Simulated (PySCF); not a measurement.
Match the calculated data to a structure.

All candidates are C7H4FNO.

| technique | computed result |
| --- | --- |
| Polarisability | 99.7 au [CAM-B3LYP/def2-SVPD] |
| 1H NMR | chemical shifts (computed TMS as zero) by class: 10.08 (1 H), 2.55 (3 H) ppm [GIAO PBE0/pcSseg-1] |
| UV, strongest line | among the 8 lowest singlet transitions: S2 at 4.60 eV (269 nm, f = 0.517) [TDDFT CAM-B3LYP/def2-SVPD] |
| Rotational structure | rotational constants A, B, C: 2.260, 0.812, 0.600 GHz [GFN2-xTB] |
| 13C NMR | chemical shifts (computed TMS as zero) by class: 185.5 (1 C), 173.1 (1 C), 125.7 (1 C), 117.3 (1 C), 111.5 (1 C), 77.4 (1 C), 6.4 (1 C) ppm [GIAO PBE0/pcSseg-1] |
| Dipole | 6.57 D [CAM-B3LYP/def2-SVPD] |
| UV, first state | lowest singlet excitation: 3.64 eV (341 nm, f = 0.000) [TDDFT CAM-B3LYP/def2-SVPD] |

The electronic properties come from PySCF, for the isolated species, density fitting. Levels stand in brackets. The structure is a single GFN2-xTB conformer in the gas phase; no vibrational or solvent corrections. NMR values are class means; diastereotopic atoms form classes of their own.

**Question.** Which candidate is it?
A. `Fc1cccc2cnoc12`
B. `C#CC(=C)c1conc1F`
C. `N#CC1=C[C@@H]2C=C(F)[C@H]1O2`
D. `Fc1cccc2oncc12`
E. `CC#C/C(F)=C(\C#N)C=O`

**Answer.** E. It is `CC#C/C(F)=C(\C#N)C=O`. Numbering: `[CH3:1][C:2]#[C:3]/[C:4]([F:5])=[C:6](\[C:7]#[N:8])[CH:9]=[O:10]`. Its formula, C7H4FNO, gives 6 degrees of unsaturation: 0 rings and 6 π bonds in the structure found. 7 carbons fall into 7 classes; from least to most shielded: aldehyde carbon [C9] (185.5 ppm), vinylic C–F carbon [C4] (173.1 ppm), alkyne carbon [C2] (125.7 ppm), nitrile carbon [C7] (117.3 ppm), fully substituted alkene carbon [C6] (111.5 ppm), alkyne carbon [C3] (77.4 ppm), propargylic carbon [C1] (6.4 ppm). Hydrogen classes from least to most shielded: 1 H on an aldehyde carbon, C9 (10.08 ppm), 3 H on a propargylic carbon, C1 (2.55 ppm). S1 is mainly HOMO−1→LUMO (weight 0.84); the largest Löwdin shares of the orbital it empties are 0.62 on the aldehyde oxygen, 0.16 on the aldehyde carbon, 0.08 on the formyl hydrogen and 0.08 on the fully substituted alkene carbon, of the orbital it fills 0.24 on the vinylic C–F carbon, 0.14 on the fully substituted alkene carbon, 0.13 on an alkyne carbon and 0.12 on the aldehyde oxygen. The optimised geometry has point group Cs and is an asymmetric top.

The others, at the same levels:
- `N#CC1=C[C@@H]2C=C(F)[C@H]1O2` fails: its computed 13C shifts are 200.2 (1 C), 174.6 (1 C), 139.3 (1 C), 119.2 (1 C), 118.8 (1 C), 87.4 (1 C), 86.7 (1 C) ppm, 1H shifts are 8.14 (1 H), 6.10 (1 H), 5.46 (1 H), 4.90 (1 H) ppm and smallest rotational constant is 0.968 GHz (against 0.600 GHz).
- `C#CC(=C)c1conc1F` fails: its computed 13C shifts are 180.6 (1 C), 167.4 (1 C), 133.8 (1 C), 122.6 (1 C), 116.0 (1 C), 87.9 (1 C), 85.8 (1 C) ppm, 1H shifts are 8.63 (1 H), 6.65 (1 H), 6.23 (1 H), 2.75 (1 H) ppm and lowest singlet excitation is 5.48 eV (226 nm, f = 0.320) (against 3.64 eV).
- `Fc1cccc2oncc12` fails: its computed 13C shifts are 172.8 (1 C), 165.6 (1 C), 146.0 (1 C), 134.9 (1 C), 118.7 (1 C), 114.6 (1 C), 110.8 (1 C) ppm, 1H shifts are 8.82 (1 H), 7.82 (1 H), 7.72 (1 H), 7.33 (1 H) ppm and lowest singlet excitation is 5.12 eV (242 nm, f = 0.041) (against 3.64 eV).
- `Fc1cccc2cnoc12` fails: its computed 13C shifts are 158.4 (1 C), 156.7 (1 C), 149.4 (1 C), 133.6 (1 C), 129.7 (1 C), 121.8 (1 C), 120.7 (1 C) ppm, 1H shifts are 8.75 (1 H), 7.82 (1 H), 7.61 (1 H), 7.59 (1 H) ppm and smallest rotational constant is 0.904 GHz (against 0.600 GHz).

Each candidate is one conformer, not necessarily the lowest. The conformers computed, where there is a choice (atom-mapped SMILES and torsion angles):
- `[CH3:1][C:2]#[C:3]/[C:4]([F:5])=[C:6](\[C:7]#[N:8])[CH:9]=[O:10]`: C4–C6–C9–O10 180°
- `[CH:1]#[C:2][C:3](=[CH2:4])[c:5]1[cH:6][o:7][n:8][c:9]1[F:10]`: C2–C3–C5–C6 0°

Wall times with 14 atoms in the input: PBE0/pcSseg-1 NMR shielding (5 runs), 29 to 49 s each; TDDFT CAM-B3LYP/def2-SVPD (3 runs), 1.8 min each. They ran on one thread of Arm Neoverse V1 or Intel Xeon Platinum 8488C (where recorded). This isn't a like-for-like benchmark. Some hosts were shared, so the times are rough.
